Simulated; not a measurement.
Basis sets compared for Cu(C2H4)(SiH3) (C₂H₇CuSi). The state is a singlet with charge 0. Geometry PBE0-D4/def2-SVP. The program on 4 threads of Arm Neoverse V1 on a shared host; times are rough, and most runs start from earlier orbitals.

| atom | x (Å) | y (Å) | z (Å) |
| --- | --- | --- | --- |
| Cu1 | 0.0107 | 0.0914 | 0.0740 |
| C2 | -0.8268 | -1.4846 | -1.0937 |
| C3 | 0.5115 | -1.4396 | -1.3235 |
| H4 | -1.2550 | -2.1520 | -0.3382 |
| H5 | -1.5364 | -0.9614 | -1.7433 |
| H6 | 0.9285 | -0.8786 | -2.1667 |
| H7 | 1.2099 | -2.0690 | -0.7618 |
| Si8 | 0.2062 | 1.8651 | 1.5399 |
| H9 | -1.0868 | 2.2364 | 2.2228 |
| H10 | 0.6707 | 3.1544 | 0.9118 |
| H11 | 1.1675 | 1.6379 | 2.6788 |

The 6-31G sets use Cartesian d functions.

Binding counts from free atoms (Cu doublet, C triplet, H doublet, Si triplet) in the same basis, without a counterpoise term.

| level | functions | energy (Eh) | HOMO (eV) | LUMO (eV) | binding per atom (eV) | wall time |
| --- | --- | --- | --- | --- | --- | --- |
| HF/STO-3G | 44 | -1984.7232 | -4.58 | 3.49 | – | 0.25 s |
| HF/6-31G | 74 | -2007.2370 | -7.96 | 1.44 | 2.47 | 0.45 s |
| HF/def2-TZVP | 186 | -2007.6704 | -7.97 | 1.53 | 2.51 | 1.6 s |
| PBE-D4/def2-SVP | 112 | -2009.5218 | -5.28 | -2.74 | 3.54 | 1.2 s |
| PBE-D4/def2-TZVP | 186 | -2009.9636 | -5.42 | -2.92 | 3.48 | 1.9 s |
| r2SCAN-D4/def2-TZVP (with forces) | 186 | -2010.3753 | -5.55 | -2.78 | 3.47 | 4.3 s |
| PBE0-D4/def2-SVP | 112 | -2009.5656 | -6.15 | -1.84 | 3.47 | 1.5 s |
| PBE0-D4/def2-TZVP | 186 | -2009.9943 | -6.25 | -2.02 | 3.42 | 2.8 s |

(1) Estimate the rows for PBE-D4/def2-TZVPD, r2SCAN-D4/def2-TZVPD, PBE0-D4/def2-TZVPD.

Answers

(1) 
```
               level  functions  energy (Eh)  HOMO (eV)  LUMO (eV)  binding per atom (eV)  wall time
   PBE-D4/def2-TZVPD        228   -2009.9649      -5.45      -2.97                   3.48      2.8 s
r2SCAN-D4/def2-TZVPD        228   -2010.3762      -5.56      -2.82                   3.47      5.5 s
  PBE0-D4/def2-TZVPD        228   -2009.9952      -6.27      -2.08                   3.42      3.6 s
```
